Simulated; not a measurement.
Program: an electronic-structure code. Geometries: PBE0-D4/def2-TZVP. ΔE: electronic, gas phase. CBS: MP2 limit from def2 TZ/QZ plus the TZ coupled-cluster correction, frozen cores. This one scheme is used for every species. Functionals use def2-TZVPP. B3LYP here is the variant with VWN-RPA as its local correlation; programs differ in this. Each species was taken in one conformer, which may not be the lowest.

Consider the ligand exchange at the Si–C bond: `C[SiH2]CB(F)F` + `OCO` → `C[SiH2]OCO` + `CB(F)F`.

| level | ΔE (kJ/mol) | difference from CCSD(T)/CBS |
| --- | --- | --- |
| PBE-D4 | -71.6 | 10.7 |
| r2SCAN-D4 | -82.0 | 0.3 |
| PBE0-D4 | -74.2 | 8.1 |
| B3LYP-D4 | -85.8 | -3.5 |
| ωB97X-V | -82.9 | -0.6 |
| ωB97M-V | -82.2 | 0.1 |
| B2PLYP | -88.0 | -5.7 |
| PBE | -73.0 | 9.3 |
| r2SCAN | -82.5 | -0.2 |
| PBE0 | -75.6 | 6.7 |
| B3LYP | -88.0 | -5.7 |
| HF/def2-TZVPP | -100.0 | -17.7 |
| MP2/def2-TZVPP | -83.3 | -1.0 |
| SCS-MP2/def2-TZVPP | -87.0 | -4.7 |
| CCSD/def2-TZVPP | -84.6 | -2.3 |
| CCSD(T)/def2-TZVPP | -82.4 | -0.1 |
| HF/def2-QZVPP | -101.1 | -18.8 |
| MP2/def2-QZVPP | -83.6 | -1.3 |
| SCS-MP2/def2-QZVPP | -87.3 | -5.0 |
| HF/CBS(def2) | -101.2 | -18.9 |
| MP2/CBS(def2) | -83.2 | -0.9 |
| CCSD/CBS(def2) | -84.5 | -2.2 |
| CCSD(T)/CBS | -82.3 | 0 |

Largest T1 diagnostic among the species: 0.012.

In def2-TZVPP, CCSD(T) changes the Hartree–Fock value by +17.5 kJ/mol (the triples alone add +2.2 kJ/mol) and MP2 changes it by +16.7 kJ/mol.

CCSD(T)/CBS has its own doubt, a few kJ/mol and more with outer-core shells, so smaller differences from it don't rank the levels.

Wall-clock times of runs on species here (7 to 13 atoms): PBE-D4/def2-TZVPP single point (4 runs), 1.1 to 5.5 s each on 2 to 4 threads, plus one NVIDIA H100 GPU for one of the runs; PBE0-D4/def2-TZVP vibrational analysis, 33 s on 4 threads. They ran on various AMD EPYC and Arm Neoverse processors. The hosts and some GPUs were shared, and the program was a development build.
